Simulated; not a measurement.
Cm V, 92 electrons, occupied as [Xe] 4f14 5d10 5f7 6s1 6p6 (not the ground configuration).

Calculated with a radial shooting solver on a logarithmic mesh with Libxc functionals: Dirac Kohn-Sham, exchange-only PBE, spin-unpolarised, spherical densities, finite nucleus; open shells are shared between the two j in proportion to 2j + 1; Fermi nuclear charge, rms radius 5.8153 fm.

Energy parts (eV):
| part | energy |
|---|---|
| total | -852501.26 |
| kinetic | 1068124.76 |
| electron-nucleus | -2218821.70 |
| Hartree | 312098.18 |
| exchange | -13902.50 |

Orbitals (lengths in bohr, moments of r in powers of bohr; r(90%) holds 90 % of the orbital's charge):
orbital  occ.  eigenvalue (eV)  r(90%)      <r>   <1/r>  small-component weight
1s1/2       2        -128402.5  0.0238  0.01281   132.4                1.41e-01
2s1/2       2        -24411.59  0.0840  0.05290   33.81                3.34e-02
2p1/2       2        -23606.23  0.0724  0.04254   33.83                3.37e-02
2p3/2       4        -18866.96  0.0868  0.05333   23.94                2.79e-02
3s1/2       2        -6277.248   0.204   0.1380   12.25                1.16e-02
3p1/2       2        -5903.132   0.196   0.1292   12.17                1.15e-02
3p3/2       4        -4798.985   0.223   0.1486   9.547                9.85e-03
3d3/2       4        -4203.867   0.199   0.1278   9.451                9.74e-03
3d5/2       6        -3985.350   0.206   0.1334   8.947                9.33e-03
4s1/2       2        -1669.354   0.428   0.2987   5.256                4.26e-03
4p1/2       2        -1497.142   0.429   0.2961   5.150                4.17e-03
4p3/2       4        -1203.096   0.482   0.3337   4.251                3.52e-03
4d3/2       4        -928.6432   0.486   0.3287   4.075                3.30e-03
4d5/2       6        -875.3530   0.502   0.3397   3.898                3.15e-03
4f5/2       6        -513.9366   0.501   0.3250   3.647                2.81e-03
4f7/2       8        -499.5482   0.509   0.3303   3.581                2.75e-03
5s1/2       2        -409.4774   0.866   0.6141   2.364                1.43e-03
5p1/2       2        -340.1670   0.903   0.6351   2.254                1.33e-03
5p3/2       4        -266.8884    1.02   0.7146   1.915                1.10e-03
5d3/2       4        -164.8650    1.15   0.7887   1.697                8.95e-04
5d5/2       6        -153.8988    1.19   0.8161   1.628                8.44e-04
6s1/2       1         -92.4885    1.88    1.330   1.009                3.63e-04
6p1/2       2         -71.4036    2.09    1.463  0.9066                2.98e-04
6p3/2       4         -58.5328    2.39    1.676  0.7709                2.29e-04
5f5/2       3         -44.5305    1.81    1.151   1.143                4.45e-04
5f7/2       4         -43.0375    1.85    1.178   1.115                4.27e-04

The highest occupied level is 5f7/2 at -43.038 eV. The density falls to 0.001 e/bohr^3 at r = 3.35 bohr. Summed over all electrons, <r^2> = 46.48 bohr^2, which gives a Langevin (diamagnetic) susceptibility term of -36.8 x 10^-6 cm^3/mol. The electron density at the nucleus is 8.669e+06 e/bohr^3.

Time and hardware: the calculation behind this took 0.25 s (wall time) on one thread (processor not recorded).
